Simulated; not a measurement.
All-electron atom: Bh II in [Rn] 5f14 6d5 7s1 (not the ground configuration). All-electron calculation, scalar-relativistic Kohn-Sham, SCAN, spin-polarised, spherical densities, finite nucleus; open shells are filled with parallel spins first (spin-orbit coupling, left out, can overturn this in heavy ions); meta-GGA in the generalised Kohn-Sham scheme; Fermi nuclear charge, rms radius 5.97 fm (estimated from 0.836 A^(1/3) + 0.57 fm). Program: a radial shooting solver on a logarithmic mesh with Libxc functionals.

Local quantities along the radius. ELF = 1/(1 + alpha^2) is the electron localisation function; alpha = (tau - tau_W)/tau_unif compares the Pauli kinetic energy density with that of the uniform gas (summed over spins); r v_xc is r times the local exchange-correlation potential of spin up (hartree bohr, multiplicative part alone); 4 pi r^2 rho is in e/bohr; s = |grad rho|/(2 (3 pi^2)^(1/3) rho^(4/3)) is the reduced gradient. tau is taken from the large components.

r (bohr),ELF,alpha,r v_xc,4 pi r^2 rho,s
0.0006463,1.000,0.01394,-0.1781,31.83,1.171
0.0008972,1.000,0.01720,-0.2102,45.86,1.004
0.001236,1.000,0.02201,-0.2497,63.92,0.8811
0.001701,0.999,0.02968,-0.2978,86.40,0.7945
0.002343,0.998,0.04284,-0.3543,112.1,0.7407
0.003253,0.995,0.06842,-0.4200,138.4,0.7176
0.004479,0.986,0.1210,-0.4913,158.0,0.7251
0.006169,0.944,0.2438,-0.5802,164.7,0.7569
0.008495,0.771,0.5450,-0.7327,156.0,0.7830
0.01179,0.434,1.141,-0.8725,141.7,0.6977
0.01624,0.346,1.375,-0.6666,146.0,0.4384
0.02236,0.571,0.8669,-1.079,182.0,0.2849
0.0308,0.750,0.5774,-1.061,218.8,0.3509
0.04275,0.617,0.7872,-0.8076,204.2,0.4729
0.05888,0.349,1.365,-1.083,174.5,0.3534
0.08108,0.572,0.8656,-1.477,204.7,0.1968
0.1117,0.671,0.7002,-1.584,207.1,0.3637
0.155,0.337,1.403,-1.403,147.9,0.3352
0.2135,0.613,0.7944,-1.907,165.1,0.1784
0.294,0.637,0.7552,-1.649,130.2,0.4503
0.4048,0.291,1.560,-1.462,66.77,0.3690
0.562,0.642,0.7468,-1.877,65.48,0.2621
0.7739,0.520,0.9602,-1.436,43.50,0.4601
1.066,0.469,1.063,-1.315,23.06,0.5104
1.468,0.532,0.9373,-1.276,11.48,0.6608
2.038,0.495,1.010,-1.146,4.674,0.8620
2.806,0.477,1.048,-0.9720,1.759,1.204
3.864,0.264,1.671,-0.4648,0.4296,2.425
5.321,0.028,5.842,-0.3068,0.04242,6.776
7.387,0.000,54.79,-0.09963,0.001111,28.71

On this mesh the ELF has minima near r = 0.014, 0.059, 0.16, 0.40, 0.91 bohr, which separate the shells, and maxima near 0.031 (0.75), 0.095 (0.69), 0.25 (0.71), 0.56 (0.64), 1.5 (0.53), 2.4 (0.50).

Timing: the run behind this took 0.34 s (wall time) on one thread (processor not recorded).
